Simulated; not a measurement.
Relaxation of MoO2(OtBu)2 (C8H18MoO4) with RKS PBE-D4/def2-SVP.

```sh
$ dft run in.yaml --threads 4 --pin off --events-out ev --progress --plain --max-ram 6963MiB
```

```yaml
crystal:
  periodic: [false, false, false]
  atoms:
    - {symbol: Mo, position_ang: [0.424790, 0.024300, 0.788360]}
    - {symbol: O, position_ang: [-0.093120, 0.049430, 2.354610]}
    - {symbol: O, position_ang: [2.074420, 0.049410, 0.767650]}
    - {symbol: O, position_ang: [-0.216410, 1.399870, -0.091640]}
    - {symbol: C, position_ang: [-0.085150, 2.787740, -0.216730]}
    - {symbol: C, position_ang: [1.178770, 3.064060, -1.042170]}
    - {symbol: C, position_ang: [-1.334930, 3.361310, -0.898570]}
    - {symbol: C, position_ang: [0.073590, 3.345890, 1.205250]}
    - {symbol: H, position_ang: [1.407730, 4.126060, -1.061140]}
    - {symbol: H, position_ang: [2.009710, 2.518240, -0.588520]}
    - {symbol: H, position_ang: [1.043950, 2.711450, -2.063620]}
    - {symbol: H, position_ang: [-1.453800, 2.918400, -1.886190]}
    - {symbol: H, position_ang: [-1.250660, 4.439780, -1.001610]}
    - {symbol: H, position_ang: [-2.216820, 3.126850, -0.304720]}
    - {symbol: H, position_ang: [0.949200, 2.873920, 1.667000]}
    - {symbol: H, position_ang: [-0.806190, 3.085710, 1.796130]}
    - {symbol: H, position_ang: [0.195850, 4.426270, 1.195330]}
    - {symbol: O, position_ang: [-0.181100, -1.394040, -0.040390]}
    - {symbol: C, position_ang: [-0.155070, -2.792640, -0.055620]}
    - {symbol: C, position_ang: [-0.427700, -3.262110, 1.380500]}
    - {symbol: C, position_ang: [-1.227270, -3.315770, -1.021350]}
    - {symbol: C, position_ang: [1.250890, -3.221610, -0.498750]}
    - {symbol: H, position_ang: [-0.362780, -4.344320, 1.460620]}
    - {symbol: H, position_ang: [0.309140, -2.793600, 2.042660]}
    - {symbol: H, position_ang: [-1.421300, -2.937530, 1.690040]}
    - {symbol: H, position_ang: [-2.208950, -2.965650, -0.705920]}
    - {symbol: H, position_ang: [-1.225150, -4.402400, -1.037550]}
    - {symbol: H, position_ang: [-1.032870, -2.944480, -2.026250]}
    - {symbol: H, position_ang: [1.981030, -2.703040, 0.129830]}
    - {symbol: H, position_ang: [1.419670, -2.935340, -1.536020]}
    - {symbol: H, position_ang: [1.380540, -4.296180, -0.401230]}
basis:
  gaussian: {orbitals: def2-SVP}
hamiltonian: {xc: pbe, dispersion: d4}
scf: {lower_state_search: "off"}
output: {orbitals: {seedname: orbitals}}
relax: {f_tol: 0.03, max_steps: 70}
```

It took 73 s on 4 threads of Arm Neoverse V1 on a shared host, peak host memory 0.6 GiB.

Positions (Å) and forces (eV/Å) at steps 1, 2, 3, 4, 5, 6, 7, 10, 11 of 12:

```xyz
31
step=1 energy=-18607.6601 eV
Mo    0.425    0.024    0.788    0.012    0.135    0.207
O    -0.093    0.049    2.355   -1.087    0.034    3.869
O     2.074    0.049    0.768    4.095    0.050    0.124
O    -0.216    1.400   -0.092   -1.894    2.294   -2.239
C    -0.085    2.788   -0.217    0.302    1.533   -0.006
C     1.179    3.064   -1.042   -0.501   -0.314    0.381
C    -1.335    3.361   -0.899    0.523   -0.593    0.342
C     0.074    3.346    1.205   -0.055   -0.375   -0.493
H     1.408    4.126   -1.061    0.173    0.678   -0.025
H     2.010    2.518   -0.589    0.513   -0.157    0.138
H     1.044    2.711   -2.064   -0.030   -0.211   -0.621
H    -1.454    2.918   -1.886   -0.105   -0.228   -0.603
H    -1.251    4.440   -1.002    0.062    0.684   -0.062
H    -2.217    3.127   -0.305   -0.569   -0.096    0.326
H     0.949    2.874    1.667    0.364    0.005    0.287
H    -0.806    3.086    1.796   -0.429   -0.068    0.373
H     0.196    4.426    1.195    0.115    0.655    0.044
O    -0.181   -1.394   -0.040   -1.724   -2.502   -2.280
C    -0.155   -2.793   -0.056    0.183   -1.567    0.154
C    -0.428   -3.262    1.381    0.154    0.348   -0.529
C    -1.227   -3.316   -1.021    0.463    0.579    0.439
C     1.251   -3.222   -0.499   -0.540    0.368    0.233
H    -0.363   -4.344    1.461    0.055   -0.664    0.092
H     0.309   -2.794    2.043    0.254    0.014    0.398
H    -1.421   -2.938    1.690   -0.539    0.149    0.246
H    -2.209   -2.966   -0.706   -0.616    0.165    0.154
H    -1.225   -4.402   -1.038    0.011   -0.684   -0.006
H    -1.033   -2.944   -2.026    0.081    0.186   -0.626
H     1.981   -2.703    0.130    0.451    0.092    0.229
H     1.420   -2.935   -1.536    0.161    0.167   -0.603
H     1.381   -4.296   -0.401    0.114   -0.678    0.056
31
step=2 energy=-18608.5457 eV
Mo    0.423    0.026    0.810    0.288    0.012    0.321
O    -0.100    0.048    2.432   -0.012    0.002    0.281
O     2.128    0.047    0.819    0.247    0.004    0.078
O    -0.224    1.491   -0.097   -0.414   -0.082   -0.349
C    -0.072    2.898   -0.214    0.122    0.680   -0.003
C     1.184    3.163   -1.060   -0.173   -0.111    0.193
C    -1.338    3.426   -0.904    0.208   -0.131    0.114
C     0.072    3.484    1.202    0.051   -0.237   -0.196
H     1.395    4.243   -1.121    0.046    0.184   -0.028
H     2.053    2.657   -0.601    0.119   -0.002    0.025
H     1.051    2.770   -2.083   -0.009   -0.054   -0.135
H    -1.456    2.963   -1.898   -0.019   -0.058   -0.148
H    -1.270    4.519   -1.028   -0.026    0.212   -0.044
H    -2.230    3.190   -0.300   -0.138   -0.019    0.090
H     0.971    3.063    1.693    0.068    0.037    0.052
H    -0.807    3.217    1.814   -0.119   -0.001    0.089
H     0.168    4.581    1.172    0.019    0.196   -0.006
O    -0.190   -1.484   -0.040   -0.345    0.060   -0.417
C    -0.147   -2.904   -0.042    0.072   -0.678    0.063
C    -0.439   -3.393    1.387    0.136    0.199   -0.185
C    -1.230   -3.378   -1.022    0.176    0.117    0.160
C     1.256   -3.330   -0.507   -0.189    0.152    0.149
H    -0.410   -4.493    1.442    0.002   -0.186    0.011
H     0.312   -2.982    2.089    0.042   -0.040    0.066
H    -1.434   -3.046    1.714   -0.139    0.027    0.053
H    -2.222   -3.023   -0.697   -0.151    0.037    0.048
H    -1.241   -4.479   -1.063   -0.034   -0.210   -0.040
H    -1.032   -2.986   -2.034    0.028    0.048   -0.150
H     2.021   -2.863    0.141    0.088   -0.021    0.042
H     1.434   -3.000   -1.545    0.031    0.041   -0.129
H     1.370   -4.425   -0.459    0.027   -0.177   -0.006
31
step=3 energy=-18608.5950 eV
Mo    0.422    0.025    0.811    0.166    0.001    0.159
O    -0.083    0.044    2.443    0.030    0.000   -0.083
O     2.132    0.046    0.829   -0.098    0.000    0.002
O    -0.234    1.511   -0.099   -0.107   -0.153   -0.046
C    -0.071    2.934   -0.213    0.092    0.320    0.020
C     1.185    3.198   -1.058   -0.032   -0.061    0.037
C    -1.337    3.457   -0.905    0.042   -0.037    0.021
C     0.074    3.527    1.198    0.006   -0.103   -0.039
H     1.375    4.286   -1.151   -0.010   -0.016   -0.004
H     2.071    2.727   -0.585   -0.015    0.026   -0.017
H     1.063    2.773   -2.074    0.013    0.007    0.012
H    -1.457    2.983   -1.899   -0.004    0.003   -0.002
H    -1.276    4.555   -1.043   -0.005    0.003   -0.003
H    -2.232    3.225   -0.295   -0.006    0.005   -0.002
H     0.985    3.132    1.695   -0.017    0.018   -0.009
H    -0.803    3.263    1.821   -0.001    0.017    0.006
H     0.157    4.631    1.153   -0.005    0.007   -0.006
O    -0.200   -1.504   -0.045   -0.089    0.153   -0.090
C    -0.147   -2.939   -0.039    0.063   -0.321    0.060
C    -0.438   -3.434    1.386    0.027    0.094   -0.033
C    -1.230   -3.409   -1.021    0.038    0.029    0.031
C     1.254   -3.366   -0.502   -0.029    0.071    0.026
H    -0.431   -4.542    1.425   -0.006    0.002   -0.006
H     0.327   -3.056    2.096   -0.019   -0.023   -0.018
H    -1.430   -3.075    1.726    0.000   -0.014    0.007
H    -2.227   -3.057   -0.691   -0.005   -0.005   -0.003
H    -1.245   -4.516   -1.077   -0.004   -0.002   -0.005
H    -1.033   -3.007   -2.034   -0.003   -0.002   -0.003
H     2.028   -2.938    0.169   -0.021   -0.030   -0.022
H     1.448   -3.004   -1.531    0.008   -0.010    0.018
H     1.352   -4.470   -0.491   -0.007    0.020   -0.008
31
step=4 energy=-18608.6005 eV
Mo    0.425    0.024    0.802    0.033    0.002    0.001
O    -0.065    0.040    2.439    0.012   -0.002   -0.031
O     2.133    0.045    0.807   -0.032    0.000   -0.002
O    -0.245    1.513   -0.102   -0.036   -0.091    0.014
C    -0.071    2.942   -0.211    0.034    0.072    0.007
C     1.185    3.197   -1.054   -0.010   -0.006    0.021
C    -1.335    3.466   -0.904    0.009    0.001    0.003
C     0.072    3.527    1.201    0.002   -0.022   -0.026
H     1.369    4.285   -1.162   -0.002   -0.013   -0.003
H     2.073    2.739   -0.574   -0.012    0.009   -0.006
H     1.069    2.760   -2.066   -0.002    0.005    0.020
H    -1.456    2.990   -1.898    0.003    0.005    0.012
H    -1.274    4.564   -1.045   -0.002   -0.008    0.001
H    -2.232    3.238   -0.295    0.011    0.003   -0.007
H     0.982    3.133    1.700   -0.009    0.003   -0.005
H    -0.807    3.267    1.824    0.008    0.004   -0.011
H     0.157    4.631    1.157   -0.001   -0.006    0.003
O    -0.209   -1.505   -0.054   -0.031    0.094   -0.017
C    -0.148   -2.947   -0.039    0.026   -0.075    0.022
C    -0.440   -3.432    1.388    0.012    0.020   -0.022
C    -1.228   -3.420   -1.020    0.008   -0.004    0.006
C     1.254   -3.365   -0.499   -0.015    0.011    0.018
H    -0.439   -4.539    1.428   -0.003    0.007    0.002
H     0.327   -3.059    2.096   -0.007   -0.004   -0.008
H    -1.430   -3.069    1.729    0.011   -0.004   -0.009
H    -2.227   -3.071   -0.692    0.011   -0.005   -0.004
H    -1.241   -4.526   -1.077    0.000    0.008    0.000
H    -1.032   -3.017   -2.033   -0.001   -0.004    0.012
H     2.027   -2.950    0.180   -0.010   -0.009   -0.008
H     1.456   -2.992   -1.523   -0.008   -0.003    0.019
H     1.350   -4.469   -0.503    0.001    0.012   -0.004
31
step=5 energy=-18608.6038 eV
Mo    0.433    0.022    0.751    0.227    0.006    0.090
O     0.032    0.019    2.412    0.005    0.010   -0.098
O     2.143    0.052    0.669   -0.236   -0.011   -0.014
O    -0.290    1.513   -0.107    0.009   -0.028   -0.009
C    -0.082    2.942   -0.206    0.017    0.017    0.020
C     1.183    3.182   -1.039   -0.015   -0.017   -0.001
C    -1.331    3.492   -0.902    0.004   -0.005    0.002
C     0.064    3.502    1.214   -0.010   -0.010   -0.007
H     1.376    4.267   -1.156   -0.012   -0.001    0.003
H     2.067    2.724   -0.552    0.000   -0.014    0.017
H     1.071    2.736   -2.047    0.000    0.005   -0.012
H    -1.450    3.029   -1.901   -0.003    0.005   -0.004
H    -1.257    4.591   -1.029    0.007    0.004    0.004
H    -2.235    3.266   -0.302   -0.005    0.007   -0.002
H     0.951    3.065    1.716    0.008    0.022    0.003
H    -0.831    3.259    1.819   -0.006    0.010    0.011
H     0.186    4.603    1.191    0.004    0.007    0.001
O    -0.245   -1.502   -0.081    0.009    0.019   -0.007
C    -0.157   -2.945   -0.039    0.012   -0.024    0.024
C    -0.453   -3.405    1.394   -0.006    0.020   -0.010
C    -1.221   -3.449   -1.020    0.004    0.003    0.002
C     1.255   -3.346   -0.480   -0.007    0.016    0.000
H    -0.429   -4.511    1.461    0.000   -0.004   -0.003
H     0.296   -2.997    2.103    0.007   -0.007   -0.003
H    -1.454   -3.055    1.713   -0.011   -0.008    0.007
H    -2.226   -3.107   -0.705   -0.003   -0.006   -0.005
H    -1.222   -4.556   -1.063    0.007   -0.003    0.006
H    -1.022   -3.057   -2.037   -0.002   -0.007   -0.004
H     2.016   -2.923    0.208   -0.004   -0.001    0.004
H     1.463   -2.965   -1.499    0.007   -0.009   -0.013
H     1.367   -4.448   -0.486   -0.007    0.001    0.000
31
step=6 energy=-18608.6059 eV
Mo    0.437    0.020    0.727    0.071    0.010    0.041
O     0.070    0.016    2.396    0.024    0.000   -0.066
O     2.143    0.049    0.605   -0.109   -0.002    0.007
O    -0.304    1.515   -0.109    0.008    0.037    0.030
C    -0.087    2.947   -0.200   -0.001   -0.028   -0.017
C     1.180    3.176   -1.028    0.014    0.011   -0.007
C    -1.329    3.510   -0.899   -0.009   -0.009   -0.002
C     0.059    3.508    1.219   -0.002   -0.020    0.013
H     1.380    4.260   -1.144    0.004   -0.001    0.002
H     2.059    2.711   -0.538    0.001   -0.004    0.000
H     1.069    2.732   -2.037    0.000    0.002   -0.003
H    -1.447    3.053   -1.901   -0.001    0.003    0.000
H    -1.243    4.608   -1.021    0.004   -0.003    0.004
H    -2.238    3.290   -0.305   -0.002    0.005   -0.001
H     0.945    3.073    1.725   -0.005    0.007    0.001
H    -0.838    3.272    1.826    0.003    0.003    0.004
H     0.185    4.609    1.193   -0.003   -0.007   -0.008
O    -0.257   -1.503   -0.094    0.004   -0.042    0.010
C    -0.160   -2.949   -0.039   -0.005    0.028   -0.010
C    -0.458   -3.401    1.394   -0.003    0.006    0.010
C    -1.216   -3.469   -1.020   -0.006    0.009   -0.004
C     1.255   -3.345   -0.473    0.010    0.002   -0.001
H    -0.429   -4.506    1.467    0.000    0.004   -0.003
H     0.288   -2.987    2.103   -0.002   -0.002   -0.001
H    -1.462   -3.055    1.711    0.000   -0.002    0.002
H    -2.226   -3.132   -0.714    0.000   -0.005   -0.003
H    -1.207   -4.577   -1.051    0.004    0.004    0.004
H    -1.015   -3.087   -2.041   -0.001   -0.005   -0.001
H     2.011   -2.918    0.215    0.003    0.001   -0.001
H     1.466   -2.971   -1.494    0.003   -0.003   -0.003
H     1.368   -4.447   -0.474   -0.001   -0.001    0.003
31
step=7 energy=-18608.6067 eV
Mo    0.437    0.019    0.706    0.013    0.009    0.030
O     0.106    0.011    2.382    0.012   -0.003   -0.048
O     2.138    0.048    0.550   -0.027    0.002    0.003
O    -0.318    1.520   -0.108    0.011   -0.002    0.011
C    -0.090    2.950   -0.197   -0.019   -0.043    0.005
C     1.182    3.174   -1.022    0.001    0.009    0.000
C    -1.328    3.522   -0.896    0.005    0.012   -0.008
C     0.054    3.506    1.224    0.010    0.026    0.007
H     1.391    4.257   -1.129    0.002   -0.004    0.003
H     2.055    2.697   -0.532   -0.006    0.002   -0.005
H     1.069    2.738   -2.035    0.000    0.001    0.003
H    -1.448    3.071   -1.901    0.002    0.001    0.003
H    -1.233    4.620   -1.013   -0.003   -0.003   -0.002
H    -2.240    3.307   -0.305    0.007    0.000    0.001
H     0.940    3.071    1.732   -0.007   -0.004   -0.005
H    -0.844    3.273    1.830    0.005   -0.004   -0.008
H     0.182    4.606    1.197   -0.002   -0.002    0.006
O    -0.267   -1.507   -0.103    0.001   -0.011    0.004
C    -0.163   -2.952   -0.040   -0.012    0.045   -0.007
C    -0.463   -3.394    1.396    0.002   -0.021    0.008
C    -1.213   -3.484   -1.021    0.003   -0.010   -0.002
C     1.256   -3.343   -0.467    0.001   -0.012   -0.002
H    -0.428   -4.499    1.475   -0.001    0.004    0.003
H     0.278   -2.974    2.105   -0.005    0.002   -0.005
H    -1.471   -3.054    1.708    0.006    0.001   -0.005
H    -2.226   -3.151   -0.722    0.007   -0.001    0.002
H    -1.197   -4.592   -1.040   -0.003    0.005   -0.002
H    -1.010   -3.111   -2.044    0.002   -0.001    0.005
H     2.009   -2.907    0.220   -0.003    0.001   -0.002
H     1.468   -2.978   -1.491   -0.002    0.000    0.005
H     1.374   -4.445   -0.457    0.002    0.002    0.002
31
step=10 energy=-18608.6073 eV
Mo    0.468    0.016    0.669    0.006    0.000   -0.010
O     0.211   -0.003    2.357    0.001    0.000    0.004
O     2.160    0.049    0.440   -0.011   -0.001    0.001
O    -0.322    1.522   -0.101    0.006   -0.009    0.000
C    -0.095    2.950   -0.190    0.000    0.016    0.005
C     1.179    3.180   -1.009   -0.002   -0.003    0.002
C    -1.329    3.522   -0.895    0.000   -0.002    0.002
C     0.043    3.506    1.233   -0.003   -0.010   -0.005
H     1.393    4.264   -1.101   -0.001    0.002   -0.001
H     2.049    2.694   -0.524    0.002    0.000    0.001
H     1.068    2.758   -2.028    0.000    0.000   -0.001
H    -1.446    3.069   -1.898   -0.001    0.000   -0.002
H    -1.233    4.620   -1.014    0.000    0.002    0.000
H    -2.244    3.310   -0.306   -0.002   -0.001    0.000
H     0.926    3.071    1.743    0.001    0.002    0.001
H    -0.857    3.265    1.833   -0.001    0.002    0.002
H     0.166    4.607    1.211    0.001    0.003   -0.001
O    -0.271   -1.508   -0.114    0.006    0.012    0.002
C    -0.168   -2.951   -0.039    0.000   -0.015    0.003
C    -0.482   -3.383    1.398    0.000    0.007   -0.005
C    -1.209   -3.491   -1.025    0.000    0.002    0.001
C     1.253   -3.350   -0.449   -0.002    0.005    0.002
H    -0.442   -4.486    1.489    0.000   -0.003    0.000
H     0.248   -2.949    2.111    0.001   -0.001    0.000
H    -1.495   -3.043    1.694   -0.001   -0.001    0.000
H    -2.225   -3.155   -0.738   -0.001    0.001    0.000
H    -1.195   -4.599   -1.034    0.000   -0.002    0.000
H    -0.996   -3.128   -2.049    0.000    0.000   -0.002
H     2.002   -2.906    0.237    0.001   -0.002    0.001
H     1.475   -2.998   -1.476    0.001   -0.001   -0.001
H     1.370   -4.452   -0.425   -0.001   -0.001   -0.001
31
step=11 energy=-18608.6075 eV
Mo    0.517    0.012    0.635    0.059   -0.002    0.057
O     0.335   -0.013    2.335    0.006    0.003   -0.087
O     2.199    0.046    0.334   -0.093   -0.002    0.010
O    -0.306    1.521   -0.095    0.019   -0.021    0.002
C    -0.097    2.952   -0.183    0.000    0.019    0.015
C     1.177    3.201   -0.998   -0.003   -0.004   -0.001
C    -1.337    3.508   -0.892    0.003   -0.007    0.001
C     0.028    3.507    1.241   -0.005   -0.017   -0.007
H     1.376    4.288   -1.085   -0.002    0.000   -0.002
H     2.052    2.725   -0.512    0.001    0.001    0.002
H     1.074    2.781   -2.018    0.000    0.000    0.000
H    -1.446    3.049   -1.895   -0.001    0.003   -0.001
H    -1.254    4.606   -1.015    0.000    0.001    0.002
H    -2.250    3.286   -0.306   -0.001   -0.001    0.000
H     0.915    3.082    1.754   -0.001    0.004   -0.001
H    -0.871    3.254    1.837    0.003    0.004    0.000
H     0.137    4.610    1.221    0.001    0.003   -0.001
O    -0.257   -1.508   -0.122    0.018    0.021    0.013
C    -0.172   -2.952   -0.036    0.003   -0.024    0.008
C    -0.507   -3.370    1.400   -0.004    0.020   -0.008
C    -1.208   -3.486   -1.031   -0.001    0.011    0.000
C     1.249   -3.372   -0.429   -0.005    0.013   -0.001
H    -0.474   -4.473    1.501   -0.001   -0.004   -0.001
H     0.216   -2.934    2.118    0.001   -0.002   -0.001
H    -1.522   -3.023    1.679    0.004   -0.004    0.000
H    -2.223   -3.135   -0.758    0.004   -0.002   -0.002
H    -1.208   -4.594   -1.034    0.001   -0.001    0.001
H    -0.979   -3.130   -2.055   -0.002   -0.004    0.002
H     1.996   -2.937    0.266   -0.003   -0.002    0.001
H     1.488   -3.025   -1.454    0.000   -0.004    0.003
H     1.351   -4.475   -0.399   -0.002    0.000   -0.002
```

In the def2 sets Mo takes a core potential; there is no spin–orbit coupling. The relaxation made no stability test and no search for a lower SCF solution.
